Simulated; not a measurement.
Values are calculated unless marked as measured or tabulated.
The berkelium ion Bk2+, configuration [Rn] 5f9. Code: a radial shooting solver on a logarithmic mesh with Libxc functionals. Model: Dirac Kohn-Sham, PBE, spin-unpolarised, spherical densities, point nucleus; open shells are shared between the two j in proportion to 2j + 1; speed of light set to 171.295 atomic units (1.25 times the physical value, a model run).

Normalised radial functions P(r) = r R(r) (large component), r in bohr:

r,5d3/2
0.0008303,0.0000
0.001143,0.0001
0.001575,0.0002
0.002151,0.0004
0.002962,0.0008
0.004047,0.0016
0.005573,0.0036
0.007614,0.0077
0.01049,0.0168
0.01444,0.0359
0.01973,0.0727
0.02717,0.1421
0.03711,0.2516
0.05111,0.3995
0.07038,0.5220
0.09616,0.4850
0.1324,0.1455
0.1809,-0.4100
0.2491,-0.7546
0.3431,-0.3551
0.4687,0.5984
0.6455,1.2900
0.8818,1.1549
1.214,0.5857
1.659,0.1791
2.285,0.0288
3.146,0.0021
4.298,0.0001
5.919,0.0000
8.087,0.0000
11.14,0.0000

5d3/2: eigenvalue -140.66 eV, 2 radial nodes at r = 0.145, 0.389 bohr, <r> = 0.780 bohr, 90 % of the charge inside 1.13 bohr.

Timing: the calculation behind this took 0.3 s (wall time) on one thread of Arm Neoverse N1. The host was shared, so the time is rough.
